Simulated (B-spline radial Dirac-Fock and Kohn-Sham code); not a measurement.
## EELS cross sections of the Pu M3 edge

System: the free plutonium atom, [Rn] 5f6 7s2. Model: the first Born approximation with generalised oscillator strengths from a Dirac-Hartree-Slater potential (longitudinal and transverse terms; continuum final states only, so no white lines or fine structure). Program: a radial atomic solver. The edge is taken at 4563.0 eV (tabulated value).

Generalised oscillator strength df/dE of the whole subshell in 10⁻³ per eV, against momentum transfer:

| q (1/a₀) | 1 eV above | 15 eV above | 125 eV above | 150 eV above |
| --- | --- | --- | --- | --- |
| 0.0400 | 0.784 | 0.627 | 0.596 | 0.592 |
| 0.0695 | 0.784 | 0.627 | 0.596 | 0.592 |
| 0.121 | 0.784 | 0.627 | 0.596 | 0.592 |
| 0.210 | 0.784 | 0.627 | 0.596 | 0.592 |
| 0.365 | 0.784 | 0.627 | 0.596 | 0.592 |
| 0.634 | 0.782 | 0.627 | 0.596 | 0.593 |
| 1.10 | 0.778 | 0.628 | 0.598 | 0.594 |
| 1.91 | 0.764 | 0.632 | 0.603 | 0.599 |
| 3.33 | 0.725 | 0.642 | 0.617 | 0.612 |
| 5.78 | 0.617 | 0.657 | 0.647 | 0.641 |
| 10.0 | 0.384 | 0.615 | 0.644 | 0.639 |
| 17.5 | 0.141 | 0.318 | 0.355 | 0.356 |
| 30.3 | 0.0178 | 0.0376 | 0.0431 | 0.0434 |

As q goes to zero the values tend to the optical oscillator strength. At 150 eV above the edge the largest value on this grid is at q = 5.78 per a₀; a free electron at rest would take up the loss of 4713 eV at q = 18.6 per a₀, where the Bethe ridge forms once the loss is well above the edge energy.

Values without a named source are computed, but for edge energies of neutral atoms, which are taken from tables.
